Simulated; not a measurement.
```yaml
crystal:
  periodic: [false, false, false]
  atoms:
    - {symbol: Pd, position_ang: [0.000517, 0.000285, -0.005606]}
    - {symbol: Br, position_ang: [2.463992, -0.177425, 0.053883]}
    - {symbol: P, position_ang: [0.048727, 2.326192, 0.000422]}
    - {symbol: C, position_ang: [-0.797268, 3.048240, 1.463072]}
    - {symbol: C, position_ang: [1.686404, 3.158640, -0.012906]}
    - {symbol: C, position_ang: [-0.822671, 3.058713, -1.442178]}
    - {symbol: H, position_ang: [-0.817092, 4.156330, 1.406887]}
    - {symbol: H, position_ang: [-0.262128, 2.732819, 2.380397]}
    - {symbol: H, position_ang: [-1.827967, 2.644052, 1.497861]}
    - {symbol: H, position_ang: [2.267679, 2.837645, 0.872588]}
    - {symbol: H, position_ang: [2.250445, 2.842046, -0.911140]}
    - {symbol: H, position_ang: [1.557872, 4.260792, -0.009826]}
    - {symbol: H, position_ang: [-0.304506, 2.749137, -2.371205]}
    - {symbol: H, position_ang: [-1.854343, 2.656146, -1.461937]}
    - {symbol: H, position_ang: [-0.838868, 4.166369, -1.377322]}
    - {symbol: Br, position_ang: [-2.463075, 0.186047, -0.025342]}
    - {symbol: P, position_ang: [-0.048355, -2.326141, -0.007838]}
    - {symbol: C, position_ang: [-1.683617, -3.159339, -0.090046]}
    - {symbol: C, position_ang: [0.881758, -3.060034, -1.412614]}
    - {symbol: C, position_ang: [0.735056, -3.048165, 1.489314]}
    - {symbol: H, position_ang: [-1.554604, -4.261433, -0.083972]}
    - {symbol: H, position_ang: [-2.210342, -2.841259, -1.010143]}
    - {symbol: H, position_ang: [-2.301001, -2.840296, 0.771364]}
    - {symbol: H, position_ang: [0.403863, -2.749773, -2.362791]}
    - {symbol: H, position_ang: [1.913981, -2.659065, -1.388972]}
    - {symbol: H, position_ang: [0.893085, -4.167712, -1.346751]}
    - {symbol: H, position_ang: [1.763532, -2.644337, 1.566998]}
    - {symbol: H, position_ang: [0.161905, -2.732168, 2.383180]}
    - {symbol: H, position_ang: [0.757010, -4.156285, 1.434605]}
basis:
  gaussian: {orbitals: def2-TZVP}
total_charge: 1
magnetization: {spin_polarized: true, initial_magnetization: 1}
hamiltonian: {xc: pbe0, dispersion: d4}
scf: {omitted_lower_state_checks: [starts]}
output: {orbitals: {seedname: orbitals}}
```

```sh
$ dft run in.yaml --threads 6 --pin off --events-out ev --progress --plain --max-ram 7833MiB
```

Question: Does this run fit into the memory that it is given?

Answer: No. It has 504 basis functions, and the program plans for 10 GiB where 8 GiB are given.

Cost: the PBE0-D4/def2-TZVP single point behind this (29 atoms in its input) lasted 19 s of wall time on 6 threads of Intel Xeon at 2.5 GHz. The host was shared, so the time is rough. The program was a development build.
